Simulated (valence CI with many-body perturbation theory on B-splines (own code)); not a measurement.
**Lr87+: electric-dipole lines**

Level of theory: valence CI with perturbative core correlation (CI+MBPT): six valence electrons over a frozen Dirac-Fock core [Ne], a basis of 9 s, 9 p, 8 d, 6 f, 3 g, 1 h functions for each j, with the one-electron correlation potential Σ1 (screened to all orders), the two-electron term Σ2, the three-electron term Σ3, Breit, model QED; selected single and double excitations, second order for the rest, scaled by the run's own slope (own B-spline code, finite nucleus).

The last digits are not significant, and no measured levels were compared; by estimate large intervals hold to a few tenths of a per cent, small ones and those within an open d or f shell to about a per cent. Among the levels kept, up to 1400 cm⁻¹ of a level comes from second order outside the variational space, and about a tenth of that is noise between levels of different J, which matters for small intervals.

Lines 101 to 150 of 189 in falling wavelength, among levels below 2623.7 eV, chosen from the strongest by gf and those to the six lowest levels. Wavelengths and rates use the calculated energies. Electric multipoles are in the length gauge with retardation, E1 and E2 with the static RPA response of the core. Weak lines are less certain than strong ones. Lines between different terms over intervals too small for the method are left out, as are lines whose strength nearly cancels. The highest levels of a list are the least certain.

Levels are named by their leading jj configuration (3d3/2^4 stands for four electrons in 3d with j = 3/2), which in mixed levels can hold well under half, so a name can repeat and another be missing. Letters in brackets count levels of one name in rising energy.

```tsv
λ vac (Å)	Upper	Lower	A (s⁻¹)	S (a.u.)
17.04	(3s^2 3p1/2 3p3/2^2 3d5/2) J=1	(3s^2 3p1/2 3p3/2^3) J=2	5.21e+11	3.82e-03
16.77	(3s^2 3p1/2^2 3d5/2^2) J=2	(3s^2 3p1/2^2 3p3/2 3d5/2) J=1	9.88e+11	1.15e-02
16.75	(3s^2 3p1/2 3p3/2^2 3d5/2) J=1	(3s^2 3p1/2 3p3/2^3) J=1	3.04e+11	2.12e-03
16.70	(3s^2 3p1/2^2 3d5/2^2) J=4	(3s^2 3p1/2^2 3p3/2 3d5/2) J=3	2.66e+12	5.50e-02
16.69	(3s^2 3p1/2 3p3/2^2 3d5/2) J=0	(3s^2 3p1/2 3p3/2^3) J=1	8.04e+11	1.84e-03
16.59	(3s^2 3p1/2^2 3d3/2 3d5/2) J=3	(3s^2 3p1/2^2 3p3/2 3d3/2) J=3	3.26e+11	5.14e-03
16.53	(3s^2 3p1/2^2 3p3/2 3d5/2) J=2	(3s^2 3p1/2^2 3p3/2^2) J=2	1.21e+12	1.35e-02
16.47	(3s^2 3p1/2 3p3/2^2 3d5/2) J=2	(3s^2 3p1/2 3p3/2^3) J=2	2.58e+10	2.84e-04
16.36	(3s^2 3p1/2^2 3d5/2^2) J=2	(3s^2 3p1/2^2 3p3/2 3d5/2) J=3	5.08e+11	5.48e-03
16.30	(3s^2 3p1/2^2 3d3/2 3d5/2) J=3	(3s^2 3p1/2^2 3p3/2 3d3/2) J=2	1.50e+12	2.25e-02
16.25	(3s^2 3p1/2^2 3d3/2 3d5/2) J=2	(3s^2 3p1/2^2 3p3/2 3d3/2) J=1	1.18e+12	1.25e-02
16.24	(3s^2 3p1/2^2 3p3/2 3d5/2) J=1	(3s^2 3p1/2^2 3p3/2^2) J=0	1.89e+12	1.20e-02
16.23	(3s^2 3p1/2^2 3d3/2 3d5/2) J=2	(3s^2 3p1/2^2 3p3/2 3d3/2) J=3	6.17e+10	6.51e-04
16.20	(3s^2 3p1/2 3p3/2^2 3d5/2) J=2	(3s^2 3p1/2 3p3/2^3) J=1	8.69e+10	9.13e-04
16.12	(3s^2 3p1/2^2 3d3/2 3d5/2) J=4	(3s^2 3p1/2^2 3p3/2 3d3/2) J=3	1.99e+12	3.71e-02
16.06	(3s^2 3p1/2^2 3d3/2 3d5/2) J=1	(3s^2 3p1/2^2 3p3/2 3d3/2) J=0	1.01e+12	6.18e-03
16.04	(3s^2 3p1/2^2 3d3/2 3d5/2) J=1	(3s^2 3p1/2^2 3p3/2 3d3/2) J=1	9.28e+11	5.67e-03
15.98	(3s^2 3p1/2^2 3p3/2 3d5/2) J=3	(3s^2 3p1/2^2 3p3/2^2) J=2	3.29e+12	4.65e-02
15.95	(3s^2 3p1/2^2 3d3/2 3d5/2) J=2	(3s^2 3p1/2^2 3p3/2 3d3/2) J=2	7.28e+11	7.29e-03
15.92	(3s^2 3p1/2^2 3d5/2^2) J=0	(3s^2 3p1/2^2 3p3/2 3d5/2) J=1	4.41e+12	8.79e-03
15.84	(3s^2 3p1/2^2 3d5/2^2) J=4	(3s^2 3p1/2^2 3p3/2 3d5/2) J=4	1.01e+12	1.78e-02
15.82	(3s^2 3p1/2^2 3d5/2^2) J=2	(3s^2 3p1/2^2 3p3/2 3d5/2) J=2	2.55e+12	2.49e-02
15.75	(3s^2 3p1/2^2 3d3/2 3d5/2) J=1	(3s^2 3p1/2^2 3p3/2 3d3/2) J=2	1.23e+11	7.12e-04
15.61	(3s^2 3p1/2^2 3p3/2 3d5/2) J=1	(3s^2 3p1/2^2 3p3/2^2) J=2	2.34e+11	1.32e-03
10.86	(3s^2 3p1/2^2 3d5/2^2) J=4	(3s^2 3p1/2^2 3p3/2 3d3/2) J=3	4.88e+09	2.78e-05
10.72	(3s^2 3p1/2^2 3d5/2^2) J=2	(3s^2 3p1/2^2 3p3/2 3d3/2) J=1	5.61e+09	1.70e-05
10.71	(3s^2 3p1/2^2 3d5/2^2) J=2	(3s^2 3p1/2^2 3p3/2 3d3/2) J=3	1.38e+09	4.18e-06
10.59	(3s^2 3p1/2^2 3d5/2^2) J=2	(3s^2 3p1/2^2 3p3/2 3d3/2) J=2	2.16e+09	6.33e-06
10.36	(3s^2 3p1/2^2 3d5/2^2) J=0	(3s^2 3p1/2^2 3p3/2 3d3/2) J=1	3.25e+08	1.79e-07
8.422	(3s^2 3p1/2 3p3/2^3) J=1	(3s^2 3p1/2^2 3p3/2 3d3/2) J=0	3.25e+09	2.88e-06
8.419	(3s^2 3p1/2 3p3/2^3) J=1	(3s^2 3p1/2^2 3p3/2 3d3/2) J=1	5.99e+09	5.29e-06
8.348	(3s^2 3p1/2 3p3/2^3) J=2	(3s^2 3p1/2^2 3p3/2 3d3/2) J=1	2.15e+10	3.09e-05
8.344	(3s^2 3p1/2 3p3/2^3) J=2	(3s^2 3p1/2^2 3p3/2 3d3/2) J=3	7.03e+07	1.01e-07
8.338	(3s^2 3p1/2 3p3/2^3) J=1	(3s^2 3p1/2^2 3p3/2 3d3/2) J=2	3.25e+06	2.79e-09
8.269	(3s^2 3p1/2 3p3/2^3) J=2	(3s^2 3p1/2^2 3p3/2 3d3/2) J=2	1.81e+10	2.52e-05
7.074	(3s 3p1/2^2 3p3/2^2 3d3/2) J=4	(3s^2 3p1/2^2 3p3/2 3d5/2) J=3	1.77e+11	2.78e-04
6.994	(3s 3p1/2^2 3p3/2^2 3d3/2) J=3	(3s^2 3p1/2^2 3p3/2 3d5/2) J=2	7.09e+10	8.38e-05
6.951	(3s 3p1/2^2 3p3/2^2 3d3/2) J=2 [b]	(3s^2 3p1/2^2 3p3/2 3d5/2) J=1	1.01e+11	8.35e-05
5.819	(3s 3p1/2^2 3p3/2^2 3d3/2) J=2 [a]	(3s^2 3p1/2^2 3p3/2 3d3/2) J=1	4.15e+12	2.02e-03
5.817	(3s 3p1/2^2 3p3/2^2 3d3/2) J=2 [a]	(3s^2 3p1/2^2 3p3/2 3d3/2) J=3	2.53e+10	1.23e-05
5.805	(3s 3p1/2^2 3p3/2^2 3d3/2) J=1 [a]	(3s^2 3p1/2^2 3p3/2 3d3/2) J=0	4.87e+12	1.41e-03
5.804	(3s 3p1/2^2 3p3/2^2 3d3/2) J=1 [a]	(3s^2 3p1/2^2 3p3/2 3d3/2) J=1	3.44e+12	9.96e-04
5.780	(3s 3p1/2^2 3p3/2^2 3d3/2) J=2 [a]	(3s^2 3p1/2^2 3p3/2 3d3/2) J=2	1.97e+12	9.40e-04
5.776	(3s 3p1/2^2 3p3/2^2 3d3/2) J=3	(3s^2 3p1/2^2 3p3/2 3d3/2) J=3	5.16e+11	3.44e-04
5.765	(3s 3p1/2^2 3p3/2^2 3d3/2) J=1 [a]	(3s^2 3p1/2^2 3p3/2 3d3/2) J=2	1.53e+11	4.35e-05
5.761	(3s 3p1/2^2 3p3/2^2 3d3/2) J=4	(3s^2 3p1/2^2 3p3/2 3d3/2) J=3	9.60e+12	8.15e-03
5.760	(3s^2 3p1/2 3p3/2^2 3d3/2) J=1 [a]	(3s^2 3p1/2^2 3p3/2^2) J=0	1.92e+12	5.44e-04
5.740	(3s 3p1/2^2 3p3/2^2 3d3/2) J=3	(3s^2 3p1/2^2 3p3/2 3d3/2) J=2	8.98e+12	5.87e-03
5.721	(3s 3p1/2^2 3p3/2^3) J=2	(3s^2 3p1/2^2 3p3/2^2) J=2	1.50e+13	6.95e-03
5.713	(3s 3p1/2^2 3p3/2^2 3d3/2) J=1 [b]	(3s^2 3p1/2^2 3p3/2 3d3/2) J=0	2.81e+11	7.77e-05
```

The calculation behind this took 8.7 min of wall time on one thread of Intel Xeon at 2.3 GHz. The host was shared with other jobs.
